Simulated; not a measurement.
Eu V, 59 electrons, occupied as [Xe] 4f(5/2: 4, 7/2: 0) 5d(3/2: 1, 5/2: 0) (not the ground configuration).

Calculated with a radial shooting solver on a logarithmic mesh with Libxc functionals: Dirac Kohn-Sham, BLYP, spin-unpolarised, spherical densities, finite nucleus; Fermi nuclear charge, rms radius 5.1115 fm.

Energy parts (eV):
| part | energy |
|---|---|
| total | -295203.20 |
| kinetic | 320989.53 |
| electron-nucleus | -720848.01 |
| Hartree | 111232.21 |
| exchange-correlation | -6576.93 |

Orbitals (lengths in bohr, moments of r in powers of bohr; <r^-3> diverges for s and p1/2):
| orbital | occ. | eigenvalue (eV) | <r^-3> | <1/r> | <r^2> |
|---|---|---|---|---|---|
| 1s1/2 | 2 | -48379.10 | - | 70.22 | 0.0006793 |
| 2s1/2 | 2 | -7993.037 | - | 16.72 | 0.01062 |
| 2p1/2 | 2 | -7586.772 | - | 16.70 | 0.007725 |
| 2p3/2 | 4 | -6938.702 | 9386 | 14.82 | 0.008964 |
| 3s1/2 | 2 | -1810.083 | - | 6.084 | 0.07111 |
| 3p1/2 | 2 | -1634.496 | - | 6.000 | 0.06636 |
| 3p3/2 | 4 | -1502.482 | 1974 | 5.526 | 0.07350 |
| 3d3/2 | 4 | -1198.179 | 330.2 | 5.401 | 0.05891 |
| 3d5/2 | 6 | -1169.478 | 294.7 | 5.283 | 0.06091 |
| 4s1/2 | 2 | -409.0931 | - | 2.555 | 0.3576 |
| 4p1/2 | 2 | -341.0333 | - | 2.452 | 0.3760 |
| 4p3/2 | 4 | -311.3204 | 445.7 | 2.293 | 0.4137 |
| 4d3/2 | 4 | -198.9196 | 63.85 | 2.084 | 0.4703 |
| 4d5/2 | 6 | -193.4952 | 56.32 | 2.045 | 0.4846 |
| 4f5/2 | 4 | -60.7246 | 8.742 | 1.603 | 0.7618 |
| 4f7/2 | 0 | -59.9340 | 8.484 | 1.589 | 0.7753 |
| 5s1/2 | 2 | -92.8376 | - | 1.035 | 1.881 |
| 5p1/2 | 2 | -72.5701 | - | 0.9368 | 2.259 |
| 5p3/2 | 4 | -67.6130 | 74.10 | 0.8825 | 2.493 |
| 5d3/2 | 1 | -39.3710 | 7.131 | 0.6757 | 4.143 |
| 5d5/2 | 0 | -38.7726 | 6.276 | 0.6648 | 4.262 |

The highest occupied level is 5d3/2 at -39.371 eV. The configuration is held as typed, so some empty levels lie below it. The electron density at the nucleus is 5.795e+05 e/bohr^3.

The run behind this took 0.33 s (wall time) on one thread (processor not recorded).
